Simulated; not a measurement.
System: C4H5, charge -1, multiplicity 1. It need not be the lowest isomer of its formula. Whether it binds its extra electron was not tested at this geometry. 
Geometry from a B3LYP-D3(BJ)/def2-TZVP optimisation:
```xyz
9

C      1.5674     0.1923    -0.2424
C      0.2554     0.0805     0.0900
C     -0.9120     0.4379     0.7225
C     -0.9717    -0.6559    -0.3329
H      2.0462    -0.5330    -0.8922
H      2.1970     0.9755     0.1731
H     -1.4221     1.3961     0.6929
H     -1.1654    -1.6904    -0.0245
H     -1.2909    -0.4766    -1.3724
```
Charge -1, spin multiplicity 1.

Basis-set convergence of Hartree-Fock and CCSD(T) correlation energies (hartree) with the program. Valence correlation only, unless marked. Spin-orbit coupling is left out. Non-relativistic.

```json
[
 {"basis": "aug-cc-pVDZ", "functions": "137", "E(HF)": "-154.25396", "E(corr, CCSD(T))": "-0.63959"},
 {"basis": "aug-cc-pVTZ", "functions": "299", "E(HF)": "?", "E(corr, CCSD(T))": "?"}
]
```

Question: Complete the blanks.

Answer: 
- aug-cc-pVTZ, E(HF): -154.29054
- aug-cc-pVTZ, E(corr, CCSD(T)): -0.74630
